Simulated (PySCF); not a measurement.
```xyz
5

Al    -0.9381     0.0480     0.0046
Si     1.2407    -0.9766    -0.0140
Cl     2.8807     0.2762    -0.0069
H     -1.0394     1.6271     0.0291
H     -2.1439    -0.9746    -0.0127
```

Charge 0, multiplicity 3.

Problem. Give the Mulliken and meta-Löwdin atomic charges from PBE0-D3(BJ)/def2-TZVP in PySCF.

Solution. 
| atom | Mulliken (e) | meta-Löwdin (e) |
|---|---|---|
| Al1 | 0.30 | 0.28 |
| Si2 | 0.05 | 0.18 |
| Cl3 | -0.20 | -0.23 |
| H4 | -0.07 | -0.11 |
| H5 | -0.08 | -0.11 |
